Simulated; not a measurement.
Program: an electronic-structure code.

Input file:

```yaml
crystal:
  lattice:
    - [7.398, 0.0, 0.0]
    - [-3.699, 6.406856, 0.0]
    - [0.0, 0.0, 12.0]
  atoms:
    - { symbol: C, position: [-0.00558127, -0.01739165, 0.07121282] }
    - { symbol: C, position: [0.21769184, 0.09420998, 0.06807238] }
    - { symbol: C, position: [-0.00557288, 0.31670422, 0.06671723] }
    - { symbol: C, position: [0.21713293, 0.42804149, 0.06655656] }
    - { symbol: C, position: [-0.0049005, 0.64974307, 0.06657217] }
    - { symbol: C, position: [0.21648132, 0.76049724, 0.06634615] }
    - { symbol: C, position: [0.32793311, -0.01663814, 0.06651023] }
    - { symbol: C, position: [0.55052898, 0.09482846, 0.06605459] }
    - { symbol: C, position: [0.3285749, 0.31663203, 0.06670455] }
    - { symbol: C, position: [0.54987285, 0.42708684, 0.06619408] }
    - { symbol: C, position: [0.32775235, 0.64927398, 0.06614183] }
    - { symbol: C, position: [0.55039897, 0.7605706, 0.06634199] }
    - { symbol: C, position: [0.6617383, -0.0167063, 0.06651779] }
    - { symbol: C, position: [0.88282147, 0.09413647, 0.06810004] }
    - { symbol: C, position: [0.66106622, 0.3159103, 0.06628565] }
    - { symbol: C, position: [0.88357987, 0.42715851, 0.06621108] }
    - { symbol: C, position: [0.66101746, 0.64981375, 0.06656588] }
    - { symbol: C, position: [0.88348674, 0.76074936, 0.06818028] }
    - { symbol: B, position: [0.98997774, 0.97457207, 0.28867728] }
    - { symbol: H, position: [0.80305158, 0.88059999, 0.29288098] }
    - { symbol: H, position: [1.08379976, 0.88147111, 0.29305297] }
    - { symbol: H, position: [1.08291797, 1.1613418, 0.29472786] }
basis:
  ecutwfc: 420.0
kpoints:
  mp_grid: { grid: [2, 2, 1] }
hamiltonian:
  xc: pbe
  pseudopotentials: { kind: paw, paw: { folder: soft_1 } }
scf:
  occupations: { method: fermi_dirac, width: 0.05 }
  lower_state_search: "off"
  max_iter: 84
neb:
  images: 7
  f_tol: 0.05
  initial_path: idpp
  max_iterations: 8
  optimiser: fire
  final_atoms:
    - { symbol: H, position: [0.82094527, 0.90077966, 0.26550946] }
    - { symbol: H, position: [1.08582196, 0.86463368, 0.26125106] }
    - { symbol: H, position: [1.34107824, 1.34325806, 0.20609534] }
    - { symbol: B, position: [0.9519149, 0.88326154, 0.21692319] }
    - { symbol: C, position: [0.89256427, 0.7784767, 0.08294813] }
    - { symbol: C, position: [0.66817149, 0.66716029, 0.07823401] }
    - { symbol: C, position: [0.89378488, 0.44817604, 0.06652468] }
    - { symbol: C, position: [0.67131567, 0.33797462, 0.0729481] }
    - { symbol: C, position: [0.89171985, 0.11604238, 0.076426] }
    - { symbol: C, position: [0.67094338, 0.00337604, 0.07435735] }
    - { symbol: C, position: [0.55928575, 0.78171116, 0.07657586] }
    - { symbol: C, position: [0.33633997, 0.66866078, 0.07136226] }
    - { symbol: C, position: [0.56385985, 0.45026825, 0.0806352] }
    - { symbol: C, position: [0.33851263, 0.33822358, 0.11243218] }
    - { symbol: C, position: [0.5598692, 0.11571295, 0.07423903] }
    - { symbol: C, position: [0.33765122, 0.0036851, 0.07318222] }
    - { symbol: C, position: [0.2266065, 0.78070049, 0.06654642] }
    - { symbol: C, position: [0.00574974, 0.66811841, 0.06882427] }
    - { symbol: C, position: [0.22432338, 0.44961012, 0.07815492] }
    - { symbol: C, position: [0.00552507, 0.33762234, 0.07110208] }
    - { symbol: C, position: [0.22660596, 0.1110935, 0.08458798] }
    - { symbol: C, position: [0.00572604, 0.00517725, 0.08422351] }
  order_check: true
```

Launched with:

```bash
$ dft run input.yaml --threads 1 --pin off --max-ram 3072MiB --backend cpu --events-out ev --progress --plain --runs-dir out
```

Does this input run?

The input was rejected before any iteration.

```
Error: 8 input errors — fix all and re-run
  1. invalid value for `neb.final_atoms`: atom 0 is H but atom 0 of crystal.atoms is C — the final endpoint must list the same atoms in the same order
  2. invalid value for `neb.final_atoms`: atom 1 is H but atom 1 of crystal.atoms is C — the final endpoint must list the same atoms in the same order
  3. invalid value for `neb.final_atoms`: atom 2 is H but atom 2 of crystal.atoms is C — the final endpoint must list the same atoms in the same order
  4. invalid value for `neb.final_atoms`: atom 3 is B but atom 3 of crystal.atoms is C — the final endpoint must list the same atoms in the same order
  5. invalid value for `neb.final_atoms`: atom 18 is C but atom 18 of crystal.atoms is B — the final endpoint must list the same atoms in the same order
  6. invalid value for `neb.final_atoms`: atom 19 is C but atom 19 of crystal.atoms is H — the final endpoint must list the same atoms in the same order
  7. invalid value for `neb.final_atoms`: atom 20 is C but atom 20 of crystal.atoms is H — the final endpoint must list the same atoms in the same order
  8. invalid value for `neb.final_atoms`: atom 21 is C but atom 21 of crystal.atoms is H — the final endpoint must list the same atoms in the same order
```

Cost: the PBE path search behind this (22 atoms in its input) lasted 0.03 s of wall time on one thread of Arm Neoverse V1. The host was shared, so the time is rough. The program was a development build.
